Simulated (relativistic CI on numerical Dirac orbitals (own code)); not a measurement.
## Line list: Forbidden lines, Th37+

Calculated at this level of theory: Dirac-Coulomb-Breit CI, KLI orbitals optimised for each configuration, a model potential for QED, unscaled Slater integrals (own radial code, finite nucleus).

Configuration list (outside the closed core [Ar] 3d10 4p6 4d10): 4s²4f⁷, 4s²4f⁶5s, 4s²4f⁵5s², 4s4f⁸, 4f⁹. Levels of other configurations are missing.

```csv
λ vac (nm),Lower,Upper,Type,A (s⁻¹),E lower (eV),E upper (eV)
53.230,4s²4f⁷ ⁸S°7/2 [1],4s²4f⁷ ⁶P°5/2 [20],M1,6.62e+03,0.0000,23.2922
56.626,4s²4f⁷ ⁸S°7/2 [1],4s²4f⁷ ⁶D°9/2 [15],M1,1.11e+03,0.0000,21.8953
65.392,4s²4f⁷ ⁸S°7/2 [1],4s²4f⁷ ⁴D°7/2 [12],M1,6.89e+03,0.0000,18.9602
69.272,4s²4f⁷ ⁸S°7/2 [1],4s²4f⁷ ⁶F°9/2 [10],M1,2.23e+03,0.0000,17.8982
78.132,4s²4f⁷ ⁸S°7/2 [2],4s²4f⁷ ⁶P°5/2 [20],M1,1.14e+04,7.4236,23.2922
81.453,4s²4f⁷ ⁸S°7/2 [2],4s²4f⁷ ⁶D°7/2 [18],M1,9.38e+02,7.4236,22.6452
85.674,4s²4f⁷ ⁸S°7/2 [2],4s²4f⁷ ⁶D°9/2 [15],M1,2.63e+03,7.4236,21.8953
85.797,4s²4f⁷ ⁸S°7/2 [1],4s²4f⁷ ⁶I°7/2 [5],M1,8.75e+02,0.0000,14.4508
93.293,4s²4f⁷ ⁸S°7/2 [1],4s²4f⁷ ⁴H°9/2 [4],M1,5.29e+03,0.0000,13.2898
97.184,4s²4f⁷ ⁸S°7/2 [1],4s²4f⁷ ⁶D°5/2 [3],M1,2.23e+04,0.0000,12.7577
97.527,4s²4f⁷ ⁸S°7/2 [2],4s²4f⁷ ⁶D°5/2 [13],M1,6.07e+03,7.4236,20.1364
103.52,4s²4f⁷ ⁶D°5/2 [3],4s²4f⁷ ⁶D°3/2 [25],M1,1.54e+04,12.7577,24.7344
107.47,4s²4f⁷ ⁸S°7/2 [2],4s²4f⁷ ⁴D°7/2 [12],M1,1.02e+04,7.4236,18.9602
107.96,4s²4f⁷ ⁶D°5/2 [3],4s²4f⁷ ⁴F°7/2 [22],M1,5.38e+02,12.7577,24.2417
113.21,4s²4f⁷ ⁴H°9/2 [4],4s²4f⁷ ⁴F°7/2 [22],M1,3.69e+03,13.2898,24.2417
117.69,4s²4f⁷ ⁶D°5/2 [3],4s²4f⁷ ⁶P°5/2 [20],M1,8.59e+03,12.7577,23.2922
119.71,4s²4f⁷ ⁴H°9/2 [4],4s²4f⁷ ⁶I°11/2 [21],M1,6.26e+03,13.2898,23.6464
124.44,4s²4f⁷ ⁶D°5/2 [3],4s²4f⁷ ⁴D°3/2 [19],M1,2.81e+03,12.7577,22.7208
126.63,4s²4f⁷ ⁶I°7/2 [5],4s²4f⁷ ⁴F°7/2 [22],M1,6.26e+03,14.4508,24.2417
129.68,4s²4f⁷ ⁶P°3/2 [7],4s²4f⁷ ⁴D°1/2 [26],M1,9.66e+03,15.7970,25.3581
138.73,4s²4f⁷ ⁶P°3/2 [7],4s²4f⁷ ⁶D°3/2 [25],M1,4.53e+03,15.7970,24.7344
140.23,4s²4f⁷ ⁶I°7/2 [5],4s²4f⁷ ⁶P°5/2 [20],M1,1.45e+03,14.4508,23.2922
144.08,4s²4f⁷ ⁴H°9/2 [4],4s²4f⁷ ⁶D°9/2 [15],M1,4.26e+03,13.2898,21.8953
144.87,4s²4f⁷ ⁶P°3/2 [7],4s²4f⁷ ⁶D°1/2 [23],M1,6.90e+03,15.7970,24.3553
145.80,4s²4f⁷ ⁶I°11/2 [8],4s²4f⁷ ⁶I°13/2 [24],M1,3.54e+03,16.0546,24.5581
151.30,4s²4f⁷ ⁶I°7/2 [5],4s²4f⁷ ⁶D°7/2 [18],M1,1.17e+04,14.4508,22.6452
153.58,4s²4f⁷ ⁴K°17/2 [6],4s²4f⁷ ⁶I°17/2 [17],M1,9.44e+03,14.5700,22.6429
166.55,4s²4f⁷ ⁶I°7/2 [5],4s²4f⁷ ⁶D°9/2 [15],M1,1.90e+03,14.4508,21.8953
167.01,4s²4f⁷ ⁸S°7/2 [1],4s²4f⁷ ⁸S°7/2 [2],M1,9.14e+03,0.0000,7.4236
168.03,4s²4f⁷ ⁶D°5/2 [3],4s²4f⁷ ⁶D°5/2 [13],M1,4.48e+03,12.7577,20.1364
176.43,4s²4f⁷ ⁸S°7/2 [2],4s²4f⁷ ⁶I°7/2 [5],M1,1.11e+04,7.4236,14.4508
181.83,4s²4f⁷ ⁶I°13/2 [9],4s²4f⁷ ⁶I°11/2 [21],M1,2.22e+03,16.8277,23.6464
189.16,4s²4f⁷ ⁶I°15/2 [11],4s²4f⁷ ⁶I°13/2 [24],M1,1.97e+03,18.0038,24.5581
190.05,4s²4f⁷ ⁶I°11/2 [8],4s²4f⁷ ⁶H°13/2 [16],M1,5.95e+02,16.0546,22.5783
195.45,4s²4f⁷ ⁶F°9/2 [10],4s²4f⁷ ⁴F°7/2 [22],M1,1.12e+03,17.8982,24.2417
211.35,4s²4f⁷ ⁸S°7/2 [2],4s²4f⁷ ⁴H°9/2 [4],M1,2.45e+03,7.4236,13.2898
212.28,4s²4f⁷ ⁶I°11/2 [8],4s²4f⁷ ⁶D°9/2 [15],M1,1.27e+03,16.0546,21.8953
215.69,4s²4f⁷ ⁶F°9/2 [10],4s²4f⁷ ⁶I°11/2 [21],M1,1.04e+03,17.8982,23.6464
218.65,4s²4f⁷ ⁴H°9/2 [4],4s²4f⁷ ⁴D°7/2 [12],M1,1.04e+03,13.2898,18.9602
267.26,4s²4f⁷ ⁶I°15/2 [11],4s²4f⁷ ⁶I°17/2 [17],M1,3.66e+02,18.0038,22.6429
269.04,4s²4f⁷ ⁴H°9/2 [4],4s²4f⁷ ⁶F°9/2 [10],M1,1.02e+03,13.2898,17.8982
271.03,4s²4f⁷ ⁶I°15/2 [11],4s²4f⁷ ⁶H°13/2 [16],M1,4.84e+02,18.0038,22.5783
359.65,4s²4f⁷ ⁶I°7/2 [5],4s²4f⁷ ⁶F°9/2 [10],M1,4.93e+02,14.4508,17.8982
361.07,4s²4f⁷ ⁴K°17/2 [6],4s²4f⁷ ⁶I°15/2 [11],M1,5.04e+02,14.5700,18.0038
448.43,4s²4f⁷ ⁴H°9/2 [4],4s²4f⁷ ⁶I°11/2 [8],M1,3.30e+02,13.2898,16.0546
```

Terms are leading LS components. Brackets give the number of a level in order of energy, since labels repeat. The list gives strong lines, with weight on those to low levels, among the lowest 200 of 1875 levels, so that lines to higher ones, which can be the strongest, are missing. Levels whose partners in the same complex of configurations lie outside the list can be far off, and so can their lines. Rates are taken at the computed energies, electric ones in the length gauge.

At this charge energies of transitions that change n are usually good to better than 1 %, and those within a shell (Δn = 0) to a few per cent. Terms inside the open d or f shell come out 10 to 20 % too wide with unscaled integrals.

Problem. From the table, what is the radiative lifetime of 4s²4f⁷ ⁶D°9/2?

Solution. The listed rates from this level add up to about 1.12e+04 s⁻¹, 99 % of its decay; with all channels τ = 8.89e-05 s.

LS names give the leading component of a level, which can be under half, so a name can repeat, a term be missing and a line seem to break the LS rules.

The calculation behind this needed 1.3 s of wall time on one thread (processor not recorded).
